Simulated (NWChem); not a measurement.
|  | SMILES | formula | geometry optimised at |
|---|---|---|---|
| A | O[SiH2][SiH](F)F | Si2H4OF2 | PBE0/def2-SVP |
| B | O=C1CCCS1 | C4H6OS | PBE0/def2-SVP |
| C | F[SiH2]O[SiH2]F | Si2H4OF2 | PBE0/def2-SVP |
| D | O[Si@@H](F)[SiH2]F | Si2H4OF2 | PBE0/def2-SVP |

**Question.** Rank by dipole moment, lowest first, as NWChem gives it at r2SCAN/def2-TZVP. Flexible species stand in one conformer each, which need not be the lowest.

**Answer.** A (1.16 D), C (1.60 D), D (2.39 D), B (4.19 D)
